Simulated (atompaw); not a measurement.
# Which change was made? (Np, PAW (atompaw))

atompaw 4.2.0.5 input, output lines left out:

```
Np 93
GGA-PBESOL scalarrelativistic loggrid 2001 logderivrange -2 5 176
7 7 6 5 0 0
7 0 1.5
7 1 0
6 2 1.5
5 3 4
0 0 0
c
c
c
c
c
c
v
c
c
c
c
c
v
c
c
c
v
c
v
3
3.00 2.90 2.30 2.05
y
3.5
n
y
1.45
n
y
3.75
n
y
0.05
n
custom polynom2 7 10 vanderbiltortho gaussian
4 -0.5 troulliermartins
3.00
3.00
3.00
3.00
3.00
3.00
3.00
3.00
```

Cutoffs, loose and tight: the cutoffs (Ry, on a coarse ladder) from which the occupation-weighted sum of valence levels, in a spherical-Bessel basis at the reference potential, stays within 10 and 1 mRy of its value at 400 Ry. They see the waves, projectors and local potential, not the compensation charge or the core.

The base gives: outcome: generated; cutoff, loose: 18 Ry; cutoff, tight: 40 Ry; bound ghosts: s, p.

After one change the result is: outcome: generated; cutoff, loose: 10 Ry; cutoff, tight: 25 Ry; bound ghosts: s, p. Which change was it?
A. all radii scaled by about 1.21 (s 3.64, p 3.64, d 3.64, f 3.64 bohr); local potential troulliermartins scheme with l = 4 at -0.5 Ry, radius 2.80 bohr; augmentation gaussian compensation charge, radius 3.52 bohr; PAW radius 3.64 bohr; waves and projectors: custom polynom2 7 10 vanderbiltortho; core correction smooth core density matched at 2.48 bohr
B. core [Xe] 4f14 5d10, valence charge 15; reference 5f4 6s2 6p6 6d1 7s0 7p0; waves now 6s (bound): rc 2.40 bohr; 7s (bound): rc 2.30 bohr; 6p (bound): rc 2.15 bohr; 7p (bound): rc 2.60 bohr; 6d (bound): rc 2.85 bohr; 6d channel at 3.4 Ry: rc 2.85 bohr; 5f (bound): rc 1.95 bohr; 5f channel at 1.65 Ry: rc 1.95 bohr; local potential troulliermartins scheme with l = 4 at -0.5 Ry, radius 2.85 bohr; core correction smooth core density matched at 2.55 bohr; augmentation gaussian compensation charge, radius 2.20 bohr; PAW radius 2.85 bohr; waves and projectors: custom polynom2 7 10 vanderbiltortho
C. wave 6d channel at 3.75 Ry: rc 3.00 bohr becomes 6d channel at 3.75 Ry: rc 2.38 bohr

A. The others give: wave 6d channel at 3.75 Ry: rc 3.00 bohr becomes 6d channel at 3.75 Ry: rc 2.38 bohr → outcome: generated; cutoff, loose: 18 Ry; cutoff, tight: 40 Ry; bound ghosts: s, p, d | core [Xe] 4f14 5d10, valence charge 15; reference 5f4 6s2 6p6 6d1 7s0 7p0; waves now 6s (bound): rc 2.40 bohr; 7s (bound): rc 2.30 bohr; 6p (bound): rc 2.15 bohr; 7p (bound): rc 2.60 bohr; 6d (bound): rc 2.85 bohr; 6d channel at 3.4 Ry: rc 2.85 bohr; 5f (bound): rc 1.95 bohr; 5f channel at 1.65 Ry: rc 1.95 bohr; local potential troulliermartins scheme with l = 4 at -0.5 Ry, radius 2.85 bohr; core correction smooth core density matched at 2.55 bohr; augmentation gaussian compensation charge, radius 2.20 bohr; PAW radius 2.85 bohr; waves and projectors: custom polynom2 7 10 vanderbiltortho → outcome: generated; cutoff, loose: 35 Ry; cutoff, tight: 160 Ry; bound ghosts: s.

Cost: 4 timed runs behind this needed 8.5 to 10 s of wall time each, on one thread (processor not recorded).
